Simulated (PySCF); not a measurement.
- NMR shieldings at PBE0/pcSseg-1/GIAO
- geometry from GFN2-xTB
- program: PySCF 2.14.0 with density-fitted response routines
- non-relativistic Hamiltonian, one averaged value for each set of equivalent atoms, no solvent model, one conformer

References, each an isolated molecule treated in the same way: ¹H, ¹³C vs TMS. Shifts are as computed. Against solution values, carbons near 30 ppm lie about +3 ppm off and those near 130 ppm about +5 ppm. Of 1211 compounds with measured shifts, 218 miss one by over three times the rms of a fit or turn the order of signals round; such compounds aren't used in these exercises.

Q: Order these molecules by the shift of their most deshielded carbon, lowest δ first.
A. O=C/C=C/c1ccccc1
B. COc1cccc(F)c1F
C. C=C1C=C/C1=C(\F)OCF
D. C=CCn1nccn1

A: D (144.2 ppm, alkene CH), C (153.6 ppm, alkene carbon bearing oxygen), B (161.9 ppm, aromatic carbon bearing fluorine), A (196.5 ppm, aldehyde carbonyl carbon).

Q: Order these molecules by the shift of their most deshielded carbon-bound hydrogen, lowest δ first.
A. FC(F)O[C@H]1C=C(C(F)(F)F)CO1
B. O=C/C=C/c1ccccc1
C. COc1cccc(F)c1F
D. C=Cn1cnnc1C
E. C=CCn1nccn1

A: A (6.77 ppm, hydrogen on an sp3 CH bonded to 2 F and O), C (7.23 ppm, hydrogen on an aromatic CH), E (7.66 ppm, hydrogen on an aromatic CH next to a ring nitrogen), D (8.30 ppm, hydrogen on an aromatic CH between two ring heteroatoms), B (9.98 ppm, hydrogen on an aldehyde carbonyl carbon).

Q: How many ¹³C and ¹H signals does each give (equivalence by symmetry and fast rotation, but not about amide C–N or C=N bonds)? `COc1cccc(F)c1F`, `C=Cn1cnnc1C`, `C=C1C=C/C1=C(\F)OCF`, `O=C/C=C/c1ccccc1`, `FC(F)O[C@H]1C=C(C(F)(F)F)CO1`, `C=CCn1nccn1`

A: COc1cccc(F)c1F: 7 C, 4 H; C=Cn1cnnc1C: 5 C, 5 H; C=C1C=C/C1=C(\F)OCF: 7 C, 5 H; O=C/C=C/c1ccccc1: 7 C, 6 H; FC(F)O[C@H]1C=C(C(F)(F)F)CO1: 6 C, 5 H; C=CCn1nccn1: 4 C, 5 H.

Run times: 6 timed runs behind this (PBE0/pcSseg-1 NMR shielding; inputs of 15 to 18 atoms) took 16 to 80 s of wall time each (median 50 s), on one thread of various Arm Neoverse and Intel Xeon processors (where recorded). Some hosts were shared with other jobs, which can slow a run.
